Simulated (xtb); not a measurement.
The aim was a calculation of C₂H₃N₃, charge -1, doublet, geometry from GFN2-xTB (a state made from the parent by changing its charge; the spin is typed, not shown lowest) with GFN2-xTB (xtb 6.7.1).

xtb was given this input:
```
$ xtb mol.xyz --gfn 2 --chrg -1 --uhf 1 --json

# file mol.xyz
8

C     1.10860021   -0.01508195   -0.12797439
N     0.44625517    1.13489611   -0.13199815
C    -0.83601278    0.76774927    0.12797594
N    -0,93232351   -0.66726295    0.22383552
N     0.40632925   -1.13732239    0.03728586
H     2.18355403   -0.05782841   -0.26050758
H    -1.68976664    1.35226865   -0.19430976
H    -1.57113837   -1.12261954   -0.44905469
```

What the program printed (banner, timings and long lists left out):

```
   ID    Z sym.   atoms
    1    6 C      1, 3
    2    7 N      2, 4, 5
    3    1 H      6-8

           -------------------------------------------------
          |                Calculation Setup                |
           -------------------------------------------------

molecular fragmentation (1/2 indicates fragments):
11111112
# atoms in fragment 1/2:     7     1
 fragment masses (1/2) :       68.06        1.01
CMA distance (Bohr)    :   4.123
constraining FC (au)   :  0.0500

           -------------------------------------------------
          |                 G F N 2 - x T B                 |
           -------------------------------------------------

          ...................................................
          :                      SETUP                      :
          :.................................................:
          :  # basis functions                  23          :
          :  # atomic orbitals                  23          :
          :  # shells                           13          :
          :  # electrons                        27          :
          :  max. iterations                   250          :
          :  Hamiltonian                  GFN2-xTB          :
          :  restarted?                      false          :
          :  GBSA solvation                  false          :
          :  PC potential                    false          :
          :  electronic temp.          300.0000000     K    :
          :  accuracy                    1.0000000          :
          :  -> integral cutoff          0.2500000E+02      :
          :  -> integral neglect         0.1000000E-07      :
          :  -> SCF convergence          0.1000000E-05 Eh   :
          :  -> wf. convergence          0.1000000E-03 e    :
          :  Broyden damping             0.4000000          :
          :  net charge                         -1          :
          :  unpaired electrons                  1          :
          ...................................................

 iter      E             dE          RMSdq      gap      omega  full diag
   1    -13.9035358 -0.139035E+02  0.833E+00    3.33       0.0  T
   2    -14.2934651 -0.389929E+00  0.702E+00    0.87       1.0  T
   3    -14.4390718 -0.145607E+00  0.400E+00    0.74       1.0  T
   4    -14.4300264  0.904537E-02  0.247E+00    1.06       1.0  T
   5    -14.4449653 -0.149389E-01  0.367E-01    0.87       1.0  T
[...]
         :: total energy             -12.020165862685 Eh    ::
[...]
     2   7 N        2.332    -0.483    33.067     8.538
     3   6 C        2.994    -0.133    31.375     9.188
     4   7 N        3.243     0.559    13.376     5.432
     5   7 N        1.939     0.174    18.923     6.450
     6   1 H        0.925    -0.023     3.496     2.924
     7   1 H        0.925    -0.057     4.268     3.231
     8   1 H        0.001    -0.947  3074.251   101.383

 Mol. C6AA /au·bohr⁶  :       6883.509782
 Mol. C8AA /au·bohr⁸  :     105255.705727
 Mol. α(0) /au        :        143.833570

Wiberg/Mayer (AO) data.
largest (>0.10) Wiberg bond orders for each atom

 ---------------------------------------------------------------------------
     #   Z sym  total        # sym  WBO       # sym  WBO       # sym  WBO
 ---------------------------------------------------------------------------
     1   6 C    2.874 --     2 N    1.128     6 H    0.952     5 N    0.328
                             4 N    0.263     3 C    0.171
     2   7 N    2.729 --     3 C    1.398     1 C    1.128
     3   6 C    3.336 --     2 N    1.398     7 H    0.958     4 N    0.581
                             5 N    0.201     1 C    0.171
     4   7 N    3.681 --     5 N    2.706     3 C    0.581     1 C    0.263
     5   7 N    3.352 --     4 N    2.706     1 C    0.328     3 C    0.201
     6   1 H    0.999 --     1 C    0.952
     7   1 H    0.995 --     3 C    0.958
     8   1 H    0.103
 ---------------------------------------------------------------------------

Topologies differ in total number of bonds
Writing topology from bond orders to xtbtopo.mol

molecular dipole:
                 x           y           z       tot (Debye)
 q only:        2.644      -0.439       1.195
   full:        2.281      -1.169       1.083       7.072
molecular quadrupole (traceless):
                xx          xy          yy          xz          yz          zz
 q only:       -7.253      -9.510       0.021      -3.297      -2.649       7.232
  q+dip:       -6.680     -12.275      -2.121      -1.722      -3.245       8.801
   full:       -6.457     -10.915      -1.475      -1.667      -3.425       7.932

           -------------------------------------------------
          | TOTAL ENERGY              -12.020165862685 Eh   |
          | GRADIENT NORM              12.074576598320 Eh/α |
          | HOMO-LUMO GAP               0.872961779609 eV   |
           -------------------------------------------------

normal termination of xtb
```

What went wrong, and how is it mended?

A coordinate of atom 4 has a decimal comma. The run ends without an error, but with the wrong result: -12.02017 Eh against -14.68214 Eh for the correct input (2.66 Eh). Signs: gap 0.87 eV in place of 2.02 eV; gradient norm 12.075 Eh/bohr in place of 0.000 Eh/bohr. Mend: use a decimal point.
```diff
-N    -0,93232351   -0.66726295    0.22383552
+N     -0.93232351    -0.66726295     0.22383552
```
